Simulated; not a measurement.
Cl2Si, SMILES `Cl[Si]Cl` (charge 0, multiplicity 1).

Cartesian coordinates (Å):
```xyz
3

Cl    -1.6059    -0.4418     0.0000
Si    -0.0015     0.8780     0.0000
Cl     1.6074    -0.4362     0.0000
```
Charge 0, spin multiplicity 1.

Question: Give the natural occupations of the active orbitals, the CASSCF energy and the corrected energy for the program with frozen-core SC-NEVPT2@CASSCF(2e,2o)/cc-pVTZ // PBE0-D3(BJ)/def2-TZVP.

Answer: 
The natural occupations comes out as 1.92, 0.08 and the CASSCF energy is -1208.0763 Ha. The corrected energy comes out as -1208.5229 Ha.
